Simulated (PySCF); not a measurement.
Calculated elemental compositions, with the atomic weights F 18.998, Si 28.085, O 15.999, H 1.008, C 12.011, N 14.007, Ge 72.630.

Task: A compound of molar mass 156.41 g/mol holds 12.15 % fluorine, 10.23 % oxygen, 71.82 % silicon and 5.80 % hydrogen by mass. What is its formula?

Result: Dividing out the atomic weights: F 1.00, O 1.00, Si 4.00, H 9.00. So FH9OSi4. One species with this formula is `F[SiH2][SiH2][SiH2]O[SiH3]`.

Task: A compound of molar mass 165.91 g/mol holds 6.68 % hydrogen, 33.86 % silicon, 43.78 % germanium, 7.24 % carbon and 8.44 % nitrogen by mass. What is its formula?

Result: Dividing out the atomic weights: H 10.99, Si 2.00, Ge 1.00, C 1.00, N 1.00. So CH11GeNSi2. One species with this formula is `N([Si@@H]([SiH3])[GeH3])C`.

Task: A compound of molar mass 116.12 g/mol holds 41.34 % oxygen, 51.72 % carbon and 6.94 % hydrogen by mass. What is its formula?

Result: Per cent/100 × molar mass / atomic weight: O 3.00, C 5.00, H 7.99. So C5H8O3. One species with this formula is `O=C1O[C@H](CC)CO1` (4-ethyl-1,3-dioxolan-2-one).

Task: A compound of molar mass 96.10 g/mol holds 74.99 % carbon, 5.24 % hydrogen and 19.77 % fluorine by mass. What is its formula?

Result: Dividing out the atomic weights: C 6.00, H 5.00, F 1.00. So C6H5F. One species with this formula is fluorobenzene, `Fc1ccccc1`.

Run times: 4 timed runs behind this (inputs of 12 to 16 atoms) took 30 s to 2.8 min of wall time each, on one thread of Arm Neoverse V1 (where recorded). Some hosts were shared, so the times are rough.
